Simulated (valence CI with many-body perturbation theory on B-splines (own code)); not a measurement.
# Cf XXXIV: electric-dipole lines

Calculated by valence CI with perturbative core correlation (CI+MBPT): five valence electrons over a frozen Dirac-Fock core [Kr] 4d10 4f14, a basis of 9 s, 9 p, 8 d, 6 f, 3 g, 1 h functions for each j, with the one-electron correlation potential Σ1 (screened to all orders), the two-electron term Σ2, the three-electron term Σ3, Breit, model QED; selected single and double excitations, second order for the rest (own B-spline code, finite nucleus).

No measured spectrum was set against this ion. As an estimate, large intervals hold to a few tenths of a per cent, small ones and those within an open d or f shell to about a per cent. The list stops below the first excitations out of the core.

Lines 1 to 22 of 22 in falling wavelength, among levels below 220.94 eV, chosen from the strongest by gf and those to the six lowest levels. Wavelengths and rates use the calculated energies. Electric multipoles are in the length gauge, E1 and E2 with the static RPA response of the core. Weak lines are less certain than strong ones. Lines between different terms over intervals too small for the method are left out, as are lines whose strength nearly cancels. The highest levels of a list are the least certain.

Levels are named by their leading jj configuration (3d3/2^4 stands for four electrons in 3d with j = 3/2), which in mixed levels can hold well under half, so a name can repeat and another be missing.

```csv
λ vac (Å),Upper,Lower,A (s⁻¹),S (a.u.) with core polarisation,S without
977.8,(5s^2 5p1/2^2 5d3/2) J=3/2,(5s^2 5p1/2 5p3/2^2) J=1/2,2.17e+04,4.00e-05,4.32e-05
710.8,(5s^2 5p1/2^2 5d3/2) J=3/2,(5s^2 5p1/2 5p3/2^2) J=5/2,1.20e+06,8.52e-04,1.02e-03
615.4,(5s^2 5p3/2^3) J=3/2,(5s 5p1/2^2 5p3/2^2) J=3/2,2.80e+06,1.29e-03,1.52e-03
587.5,(5s^2 5p3/2^3) J=3/2,(5s 5p1/2^2 5p3/2^2) J=1/2,9.08e+05,3.63e-04,4.25e-04
587.4,(5s^2 5p1/2^2 5d3/2) J=3/2,(5s^2 5p1/2 5p3/2^2) J=3/2,4.96e+04,1.98e-05,2.53e-05
397.7,(5s^2 5p3/2^3) J=3/2,(5s 5p1/2^2 5p3/2^2) J=5/2,1.60e+06,1.98e-04,2.33e-04
303.8,(5s^2 5p1/2^2 5d5/2) J=5/2,(5s^2 5p1/2 5p3/2^2) J=5/2,1.79e+07,1.49e-03,1.78e-03
278.7,(5s^2 5p1/2^2 5d5/2) J=5/2,(5s^2 5p1/2 5p3/2^2) J=3/2,1.70e+07,1.09e-03,1.31e-03
185.6,(5s^2 5p3/2^3) J=3/2,(5s^2 5p1/2^2 5d5/2) J=5/2,6.06e+05,7.64e-06,8.76e-06
162.2,(5s 5p1/2^2 5p3/2^2) J=5/2,(5s^2 5p1/2 5p3/2^2) J=5/2,9.40e+09,1.19e-01,1.41e-01
154.7,(5s 5p1/2^2 5p3/2^2) J=5/2,(5s^2 5p1/2 5p3/2^2) J=3/2,1.32e+10,1.45e-01,1.72e-01
151.6,(5s 5p1/2^2 5p3/2^2) J=1/2,(5s^2 5p1/2 5p3/2^2) J=1/2,2.94e+10,1.01e-01,1.19e-01
149.9,(5s 5p1/2^2 5p3/2^2) J=3/2,(5s^2 5p1/2 5p3/2^2) J=1/2,1.17e+07,7.78e-05,8.41e-05
141.7,(5s 5p1/2^2 5p3/2^2) J=3/2,(5s^2 5p1/2 5p3/2^2) J=5/2,3.52e+10,1.98e-01,2.33e-01
137.5,(5s^2 5p3/2^3) J=3/2,(5s^2 5p1/2^2 5d3/2) J=3/2,1.63e+06,8.38e-06,9.76e-06
137.5,(5s 5p1/2^2 5p3/2^2) J=1/2,(5s^2 5p1/2 5p3/2^2) J=3/2,9.56e+07,2.45e-04,2.71e-04
136.0,(5s 5p1/2^2 5p3/2^2) J=3/2,(5s^2 5p1/2 5p3/2^2) J=3/2,1.11e+10,5.50e-02,6.47e-02
100.6,(5s^2 5p1/2^2 5d3/2) J=3/2,(5s^2 5p1/2^2 5p3/2) J=3/2,2.72e+10,5.46e-02,6.19e-02
84.56,(5s^2 5p1/2^2 5d5/2) J=5/2,(5s^2 5p1/2^2 5p3/2) J=3/2,3.11e+11,5.57e-01,6.30e-01
68.02,(5s 5p1/2^2 5p3/2^2) J=5/2,(5s^2 5p1/2^2 5p3/2) J=3/2,2.11e+11,1.96e-01,2.27e-01
64.46,(5s 5p1/2^2 5p3/2^2) J=1/2,(5s^2 5p1/2^2 5p3/2) J=3/2,4.00e+11,1.06e-01,1.23e-01
64.14,(5s 5p1/2^2 5p3/2^2) J=3/2,(5s^2 5p1/2^2 5p3/2) J=3/2,8.26e+11,4.30e-01,5.00e-01
```

Time and hardware: the run behind this took 3.5 min of wall time on one thread of Intel Xeon Platinum 8375C (Ice Lake). The host was shared with other jobs, which can slow a run.
